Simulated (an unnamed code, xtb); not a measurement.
One start, two levels: C4H9N, drawn as C[C@@H]1CCN1.

```xyz
14

C     -0.6074     0.9841    -1.2116
C      0.3365     0.6123    -0.0587
C      0.1159    -0.9742     1.2173
C      0.8321    -0.8231    -0.1110
N     -0.3519     0.4133     1.2224
H     -1.0439     1.9879    -1.0258
H     -1.4315     0.2449    -1.3100
H     -0.0373     1.0147    -2.1638
H      1.1696     1.3419     0.0503
H     -0.7223    -1.7070     1.1724
H      0.8173    -1.1599     2.0600
H      0.3779    -1.4418    -0.9161
H      1.9367    -0.9034    -0.0169
H     -1.3917     0.4100     1.0914
```
Charge 0, spin multiplicity 1.

With GFN2-xTB in xtb the first stationary point (minimum) lies 5.80 kcal/mol below the start; the intended bonds are there; point group C1.

What does PBE0-D3(BJ)/def2-TZVP, restricted (unnamed code) give from the same start?

The same connectivity: the first stationary point (minimum) lies 6.37 kcal/mol below the start; the intended bonds are there; point group C1.
Bonds (Å): C1–C2 1.514, C1–H6 1.094, C1–H7 1.094, C1–H8 1.094, C2–C4 1.542, C2–N5 1.477, C2–H9 1.095, C3–C4 1.536, C3–N5 1.472, C3–H10 1.097, C3–H11 1.093, C4–H12 1.090, C4–H13 1.090, N5–H14 1.013; angles (°): C2–C1–H6 110.8, C2–C1–H7 111.1, C2–C1–H8 110.9, H6–C1–H7 108.2, H6–C1–H8 107.7, H7–C1–H8 108.0, C1–C2–C4 114.5, C1–C2–N5 115.1, C1–C2–H9 109.6, C4–C2–N5 88.7, C4–C2–H9 115.3, N5–C2–H9 112.5, C4–C3–N5 89.1, C4–C3–H10 112.6 (the first ones only). PBE0-D3(BJ): Another start of this set ends 13.2 kcal/mol lower at this level (CC(C)=CN; C1). Bonds are judged by distance (1.2 times the sum of covalent radii, 1.32 for bridging hydrogen, 1.5 where pieces are held stiffly; atoms across a flat four-ring of two O, N, S or halogen bridges, and doubly bridged s-block atoms, are not joined).
